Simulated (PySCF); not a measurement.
Isomers of C7H4FNO, one GFN2-xTB conformer each. Single-point energies are computed at PBE0/pcSseg-1 (PySCF, gas phase, no added dispersion term), electronic only.

| SMILES | GFN2-xTB relative energy (kcal/mol) |
| --- | --- |
| CC#C/C(F)=C(\C#N)C=O | 95.9 |
| N#CC1=C[C@@H]2C=C(F)[C@H]1O2 | 74.8 |
| Fc1ccc2ncoc2c1 | 0.0 |
| C#CC(=C)c1conc1F | 93.4 |

Conformers: `[CH3:1][C:2]#[C:3]/[C:4]([F:5])=[C:6](\[C:7]#[N:8])[CH:9]=[O:10]` with C4–C6–C9–O10 180°; `[CH:1]#[C:2][C:3](=[CH2:4])[c:5]1[cH:6][o:7][n:8][c:9]1[F:10]` with C2–C3–C5–C6 0°.

Question: What does PBE0/pcSseg-1 give for the same structures?

Answer: 
```json
{"SMILES": "Fc1ccc2ncoc2c1", "PBE0/pcSseg-1 E (Eh)": "-498.35969", "PBE0/pcSseg-1 (kcal/mol)": "0.0", "GFN2-xTB (kcal/mol)": "0.0", "point group": "Cs"}
{"SMILES": "CC#C/C(F)=C(\\C#N)C=O", "PBE0/pcSseg-1 E (Eh)": "-498.24536", "PBE0/pcSseg-1 (kcal/mol)": "71.7", "GFN2-xTB (kcal/mol)": "95.9", "point group": "Cs"}
{"SMILES": "N#CC1=C[C@@H]2C=C(F)[C@H]1O2", "PBE0/pcSseg-1 E (Eh)": "-498.24377", "PBE0/pcSseg-1 (kcal/mol)": "72.7", "GFN2-xTB (kcal/mol)": "74.8", "point group": "C1"}
{"SMILES": "C#CC(=C)c1conc1F", "PBE0/pcSseg-1 E (Eh)": "-498.20499", "PBE0/pcSseg-1 (kcal/mol)": "97.1", "GFN2-xTB (kcal/mol)": "93.4", "point group": "Cs"}
```

Both levels put the same isomer lowest; measured from each level's own lowest isomer, the values differ by up to 24.2 kcal/mol (CC#C/C(F)=C(\C#N)C=O: 95.9 against 71.7). As drawn, the highest has a C≡C bond, an N–O linkage and a C=C bond outside aromatic rings, which the lowest lacks. Neighbours under 2.5 kcal/mol apart (CC#C/C(F)=C(\C#N)C=O and N#CC1=C[C@@H]2C=C(F)[C@H]1O2) can change places with a better method, another conformer or zero-point energy.

Question: Which frontier levels, dipoles and rotational constants go with these structures?

Answer: 
```
                      SMILES  HOMO (eV, PBE0/pcSseg-1)  LUMO (eV)  dipole (D)       A, B, C (MHz)
              Fc1ccc2ncoc2c1                     -7.09      -1.13        0.84   3605, 1063, 820.8
        CC#C/C(F)=C(\C#N)C=O                     -7.95      -3.07        6.55  2260, 812.1, 599.6
N#CC1=C[C@@H]2C=C(F)[C@H]1O2                     -7.24      -2.16        4.19   2204, 1266, 967.5
            C#CC(=C)c1conc1F                     -7.29      -1.63        3.31   2385, 1098, 751.9
```

Cost: 4 timed runs behind this (PBE0/pcSseg-1 NMR shielding; inputs of 14 atoms) needed 29 to 49 s of wall time each, on one thread of Arm Neoverse V1 (where recorded). Some hosts were shared with other jobs.
